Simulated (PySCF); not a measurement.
## Identify the compound

The spectra below were simulated for a compound C$_{6}$H$_{12}$OSi.

¹H NMR (600 MHz, computed): δ 4.47 (m, 1H), 4.32 (m, 1H), 4.16 (m, 1H), 2.94 (m, 1H), 1.89 (m, 2H), 1.66 (m, 2H), 0.63 (m, 2H), 0.32 (m, 2H).

¹³C{¹H} NMR (computed): δ 78.0 (CH), 55.3 (CH), 22.1 (CH2), 6.4 (CH2).

No solvent model, non-relativistic Hamiltonian, equivalent nuclei averaged, single conformer. Geometry: GFN2-xTB; PBE0/pcSseg-1 with gauge-including orbitals; PySCF.

Scale: ¹H and ¹³C vs TMS (reference shieldings calculated alike).

Which candidate is it?
A. C=CCO[SiH2]C(=C)C
B. C=C(C)[C@@H]1[SiH2][C@H]1OC
C. O=C[C@@H]1CCC[SiH2]C1
D. C1CC1OC1C[SiH2]C1
E. C=C(C)[Si@@H]1C[C@@H]1OC

Answers

D. 

- The formula gives 2 degrees of unsaturation (2 rings in the answer).
- 4 carbon signals for 6 carbons: some carbons are equivalent by symmetry or fast rotation.
- Carbon types of the structure: 2 × CH, 4 × CH2, leaving 2 H on heteroatoms.
- δC 78.0: sp3 CH bonded to O; deshielded by the electronegative neighbour.
- δC 55.3, 6.4: three-membered-ring carbon.
- δH 4.47, 4.32: hydrogen on a silicon bonded to 2 C, in a 4-membered ring.
- δH 4.16: hydrogen on an sp3 CH bonded to O; its carbon carries O, which withdraws density.
- δH 2.94, 0.63, 0.32: hydrogen on a three-membered-ring carbon.

The others: C=C(C)[Si@@H]1C[C@@H]1OC would give 6 carbon signals, not 4; C=C(C)[C@@H]1[SiH2][C@H]1OC would give 6 carbon signals, not 4; O=C[C@@H]1CCC[SiH2]C1 would give 6 carbon signals, not 4; C=CCO[SiH2]C(=C)C would give 6 carbon signals, not 4.

Shifts are as computed. Against solution values, carbons near 30 ppm lie about +3 ppm off and those near 130 ppm about +5 ppm. Of 1211 compounds with measured shifts, 218 miss one by over three times the rms of a fit or turn the order of signals round; such compounds aren't used in these exercises. No couplings were computed; multiplicities are counted from neighbouring protons, with m where these are inequivalent, close in shift, in a saturated or five-membered ring or joined by F or P, and br s for small geminal =CH2 splittings.

Run times: 5 timed runs behind this (PBE0/pcSseg-1 NMR shielding; inputs of 20 atoms) took 28 s to 2.2 min of wall time each (median 1.8 min), on one thread of various Arm Neoverse and Intel Xeon processors. The hosts were shared, so the times are rough.
